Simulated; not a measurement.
Isolated molecules relaxed with PBE0-D4/def2-TZVP; ΔE leaves out vibrations. CBS: MP2 limit from def2 TZ/QZ plus the TZ coupled-cluster correction, frozen cores. DFT in def2-TZVPP. Elements past krypton have def2 core potentials. For Sb outer-core shells are correlated without core-valence functions, which leaves a few kJ/mol of doubt a bond. One conformer a species, not always the lowest.

Consider the redistribution: `[CH3][SbH][SH]` + `O[SiH2][SiH3]` → `[SH][SbH2]` + `CO[SiH2][SiH3]`.

| level | ΔE (kcal/mol) |
| --- | --- |
| LC-ωPBE | 16.9 |
| RPA@PBE/def2-TZVPP | 16.0 |

(1) What does CCSD(T)/CBS give? (Best estimate.)

Largest T1 diagnostic among the species: 0.013.

## Answers

(1) Computed: +19.2 kcal/mol. The listed levels differ from it by -2.3, -3.2 kcal/mol.

In def2-TZVPP, CCSD(T) changes the Hartree–Fock value by +4.0 kcal/mol (the triples alone add +0.5 kcal/mol) and MP2 changes it by +6.4 kcal/mol. Leaving LDA and LC-ωPBE aside and taking each functional with its dispersion term where it has one, the values, not all of them listed here, spread over 2.6 kcal/mol, from CAM-B3LYP-D4 to PBE-QIDH. LDA lies −1.1 kcal/mol from PBE without D4. At CCSD(T), def2-SVP lies −7.8 kcal/mol from the extrapolated value and def2-TZVPP −1.5 kcal/mol.

CCSD(T)/CBS has its own doubt, a few kJ/mol and more with outer-core shells, so smaller differences from it don't rank the levels.

Wall-clock times of runs on species here (5 to 12 atoms): LC-wPBE/def2-TZVPP single point (2 runs), 1.5 to 3.1 s each on 2 threads; PBE0-D4/def2-TZVP vibrational analysis (4 runs), 34 s to 2.9 min each on 2 to 4 threads. They ran on AMD EPYC 7R13 or Arm Neoverse V1 (where recorded). Some hosts were shared, and the program was a development build.
